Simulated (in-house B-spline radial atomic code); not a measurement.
Checks on a self-consistent run for Rn⁸⁺, [Xe] 4f14 5d10. Method: Dirac-Hartree-Fock, average of configuration, Fermi nucleus of rms radius 5.6915 fm. Calculated with a radial B-spline atomic code at the basis-set limit.

```tsv
orbital	q	ε (Eh)	<1/r>	<r²>	small-component weight
1s1/2	2	-3644.99586	109.17	0.000315308	0.10894
2s1/2	2	-672.64353	27.2408	0.00469406	0.025369
2p1/2	2	-646.18375	27.1501	0.00328659	0.02544
2p3/2	4	-544.95295	21.0721	0.00445744	0.022065
3s1/2	2	-170.65475	9.97959	0.0303044	0.0086291
3p1/2	2	-158.72257	9.87603	0.0274781	0.0085639
3p3/2	4	-135.55855	8.28595	0.0336737	0.0075918
3d3/2	4	-116.39996	8.16804	0.0255862	0.0074476
3d5/2	6	-111.59179	7.82568	0.0272559	0.0071913
4s1/2	2	-45.11674	4.24102	0.143304	0.0030108
4p1/2	2	-39.82739	4.13047	0.144553	0.0029138
4p3/2	4	-33.92657	3.60406	0.172758	0.0025697
4d3/2	4	-25.35999	3.41055	0.176321	0.0023582
4d5/2	6	-24.25029	3.29148	0.18587	0.0022643
5s1/2	2	-12.14027	1.78873	0.671948	0.00084221
5p1/2	2	-10.14662	1.68156	0.744815	0.00076489
5p3/2	4	-8.90120	1.50016	0.885673	0.00066095
4f5/2	6	-13.00377	2.9787	0.191661	0.0019002
4f7/2	8	-12.73802	2.93381	0.196896	0.0018617
5d3/2	4	-5.87665	1.2839	1.17356	0.00050493
5d5/2	6	-5.69790	1.24103	1.24078	0.00047829
```

Electron-electron repulsion V_ee = 8273.2424 hartree.

Task: What total energy follows from the eigenvalues?

Result: The eigenvalues count the repulsion twice, so E = Σqε - V_ee = -15313.933 - 8273.242 = -23587.176 hartree; the run printed -23587.176.

Task: Does the Dirac virial theorem hold?

Result: For a point nucleus E = -2c²Σq·w, with w the small-component weight. Here Σq·w = 0.62764 and c = 137.0360, so the ratio E/(-2c²Σq·w) is 1.000607; the finite nucleus accounts for the departure from 1.

Task: What diamagnetic shielding (Lamb formula) and susceptibility (Langevin formula) do the radii give?

Result: σ = (α²/3)Σq<1/r> = 695.308/(3·137.036²) = 12342 ppm, and χ = -0.79199×10⁻⁶·Σq<r²> = -19.7×10⁻⁶ cm³/mol with Σq<r²> = 24.878 bohr². Both are non-relativistic formulas without the paramagnetism of open shells; for so heavy an element the full relativistic shielding is larger by tens of per cent and can be twice as large.

A run of the calculation behind this took 1.2 s of wall time on one thread (processor not recorded).
